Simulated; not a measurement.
Job for the program: U-CCSD(T)/cc-pV(T+d)Z on AlH5O (SMILES O.[AlH3]), a point of a bond scan (R = 1.590 Å). Files ending in .json are basis or fitting sets from the Basis Set Exchange.

Input:
```yaml
crystal:
  periodic: [false, false, false]
  atoms:
    - {symbol: Al, position_ang: [-0.69794648, 0.35567590, -0.10877087]}
    - {symbol: H, position_ang: [-0.93568477, 0.85942616, 1.38025729]}
    - {symbol: H, position_ang: [-0.19695153, 1.43627868, -1.17086149]}
    - {symbol: H, position_ang: [-1.50817342, -0.89128246, -0.67101265]}
    - {symbol: O, position_ang: [1.06451191, -0.61188158, 0.22513145]}
    - {symbol: H, position_ang: [1.76118518, -0.07063377, 0.61838144]}
    - {symbol: H, position_ang: [1.43683357, -1.06252270, -0.54379479]}
basis:
  gaussian:
    orbitals: cc-pV_T+d_Z.json
correlation: {method: ccsd_t, electrons: outside_noble_gas}
scf: {omitted_lower_state_checks: [cluster_reference]}
magnetization: {spin_polarized: true, initial_magnetization: 0}
```

The log:

```
WARN dft: RAYON_NUM_THREADS=1 ignored (pool sized by the plan → 1); use --threads N
Functional definition: HF
these checks for a lower state are left out or cut short: cluster_reference
integrals: 0.46 GiB planned
796 factors; integrals over basis functions are off by at most 1.2e-3 eV
mean field: 0.35 GiB planned
mean field evaluation 1: about -8698.7283 eV, gradient 2.0e1 eV
mean field evaluation 2: about -8698.7337 eV, gradient 2.0e1 eV
mean field evaluation 4: about -8700.3571 eV, gradient 1.8e0 eV
mean field evaluation 8: about -8700.3788 eV, gradient 5.6e-4 eV
mean field -8700.37876855 eV, -319.7330224158 hartree, gradient 2.2e-6 eV, S^2 0.000000; 0 other end points of the search recorded, 0 dependent functions left out
6 core orbitals not correlated
reference -8700.37876855 eV, -319.7330224158 hartree; 7, 7 occupied and 126, 126 virtual orbitals, 796 factors
second order -9.82091239 eV of doubles, -0.00000000 eV of singles
coupled cluster: 1.09 GiB planned
cycle   1  -10.25281613 eV  change   -4.3e-1 eV  update   6.4e-2
cycle   2  -10.55285640 eV  change   -3.0e-1 eV  update   2.0e-2
cycle   3  -10.58785431 eV  change   -3.5e-2 eV  update   6.9e-3
cycle   4  -10.58521718 eV  change    2.6e-3 eV  update   1.8e-3
cycle   5  -10.58569127 eV  change   -4.7e-4 eV  update   6.3e-4
cycle   6  -10.58554706 eV  change    1.4e-4 eV  update   1.7e-4
cycle   7  -10.58549156 eV  change    5.5e-5 eV  update   4.9e-5
cycle   8  -10.58549692 eV  change   -5.4e-6 eV  update   1.7e-5
perturbative correction -0.27607445 eV, -0.0101455488 hartree
Total energy: -8711.24033992 eV, -320.1321778013 hartree
Checks for a lower state left out: cluster_reference
```

The calculation finished and met its thresholds.

Cost: roughly 17 core-seconds.
